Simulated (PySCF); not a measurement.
Identify the unknown among the candidates.

All candidates are C7H14GeO.

- Dipole: 0.98 D [B3LYP/def2-SVPD]
- XPS: C1s 289.9, C1s 290.1, C1s 290.1, C1s 290.1, C1s 290.2, C1s 290.2, C1s 291.6, O1s 537.4 eV [ΔSCF SCAN, pcX-2 on the ionised atom, pcseg-1 elsewhere, spin-free X2C]
- Polarisability: 115.6 au [B3LYP/def2-SVPD]
- NMR, other nuclei: isotropic shieldings of nuclei other than C and H, by class: 284 (1 O), 1413 (1 Ge) ppm [GIAO KT2/pcSseg-1]
- 13C NMR: chemical shifts (computed TMS as zero) by class: 65.3 (1 C), 41.1 (1 C), 32.7 (1 C), 30.7 (1 C), 26.1 (1 C), 23.3 (1 C), 19.4 (1 C) ppm [GIAO KT2/pcSseg-1]
- Triplet: lowest triplet excitation (Tamm–Dancoff): 5.64 eV [TDA B3LYP/def2-SVPD]
- Valence photoelectron: vertical ionisation energy: 8.80 eV [ΔSCF B3LYP/def2-SVPD]
- Rotational structure: rotational constants A, B, C: 2.696, 0.502, 0.462 GHz [PBE0-D3(BJ)/def2-SVP]

Electronic properties: PySCF, gas phase, density fitting. Levels stand in brackets. Geometry: PBE0-D3(BJ)/def2-SVP, one conformer, isolated molecule. The calculation (core ionisation apart) is non-relativistic and has no spin–orbit coupling, an omission that weighs most on germanium. Each NMR value is the plain mean over a class of atoms that symmetry, rotation or inversion makes alike.

Task: Which candidate is it?
A. `C[C@H]1C[C@]2(C[C@@H]2[O][GeH3])C1`
B. `C[C@H]1C[C@@]2(C[C@@H]2[O][GeH3])C1`
C. `[GeH3][O]C1CC2(CCC2)C1`

Result: A. It is `C[C@H]1C[C@]2(C[C@@H]2[O][GeH3])C1`. Numbering: `[CH3:1][C@H:2]1[CH2:3][C@:4]2([CH2:5][C@@H:6]2[O:7][GeH3:8])[CH2:9]1`. 7 carbons fall into 7 classes; from least to most shielded: ring sp3 carbon bound to oxygen [C6] (65.3 ppm), four-membered-ring carbon [C3] (41.1 ppm), four-membered-ring carbon [C9] (32.7 ppm), four-membered-ring carbon [C2] (30.7 ppm), sp3 carbon at a ring junction [C4] (26.1 ppm), methyl carbon [C1] (23.3 ppm), three-membered-ring carbon [C5] (19.4 ppm). The other shieldings belong to: 284 ppm, oxygen bonded to C and Ge [O7]; 1413 ppm, germanium bonded to O and 3 H [Ge8]. The core levels belong to: C1s 289.9 eV, four-membered-ring carbon [C9]; C1s 290.1 eV, four-membered-ring carbon [C3]; C1s 290.1 eV, sp3 carbon at a ring junction [C4]; C1s 290.1 eV, three-membered-ring carbon [C5]; C1s 290.2 eV, four-membered-ring carbon [C2]; C1s 290.2 eV, methyl carbon [C1]; C1s 291.6 eV, sp3 carbon bound to oxygen [C6]; O1s 537.4 eV, oxygen bonded to C and Ge [O7]. No core level of Ge was computed. The first electron is taken from the HOMO, whose largest Löwdin shares are 0.26 on the oxygen bonded to C and Ge, 0.21 on the sp3 carbon bound to oxygen, 0.17 on the three-membered-ring carbon and 0.10 on the sp3 carbon at a ring junction. The optimised geometry has point group C1 and is an asymmetric top.

The others, at the same levels:
- `[GeH3][O]C1CC2(CCC2)C1` fails: it has 6 carbon classes against 7; its computed 13C shifts are 70.4 (1 C), 52.3 (2 C), 39.7 (1 C), 37.3 (1 C), 34.4 (1 C), 18.2 (1 C) ppm, core binding energies are C1s 290.0 (×2), C1s 290.1, C1s 290.1, C1s 290.2, C1s 290.3, C1s 291.6, O1s 537.2 eV and vertical ionisation energy is 8.99 eV (against 8.80 eV).
- `C[C@H]1C[C@@]2(C[C@@H]2[O][GeH3])C1` fails: its computed lowest triplet excitation (Tamm–Dancoff) is 5.39 eV (against 5.64 eV), rotational constant A is 1.916 GHz (against 2.696 GHz) and smallest rotational constant is 0.510 GHz (against 0.462 GHz).

Each candidate is one conformer, not necessarily the lowest. The conformers computed, where there is a choice (atom-mapped SMILES and torsion angles):
- `[CH3:1][C@H:2]1[CH2:3][C@:4]2([CH2:5][C@@H:6]2[O:7][GeH3:8])[CH2:9]1`: C5–C6–O7–Ge8 76°
- `[GeH3:1][O:2][CH:3]1[CH2:4][C:5]2([CH2:6][CH2:7][CH2:8]2)[CH2:9]1`: Ge1–O2–C3–C4 178°
- `[CH3:1][C@H:2]1[CH2:3][C@@:4]2([CH2:5][C@@H:6]2[O:7][GeH3:8])[CH2:9]1`: C5–C6–O7–Ge8 -163°

Time and hardware: 9 timed runs behind this (inputs of 23 atoms) took 79 s to 22 min of wall time each (median 9.3 min), on one thread of various Arm Neoverse processors. Among them: KT2/pcSseg-1 NMR shielding (2 runs), 79 s to 2.1 min each; TDDFT B3LYP/def2-SVPD (3 runs), 9.3 to 13 min each; PBE0-D3(BJ)/def2-SVP geometry optimisation (2 runs), 9.3 to 22 min each. The times give a sense of scale, and aren't a controlled comparison. The hosts were shared with other jobs.
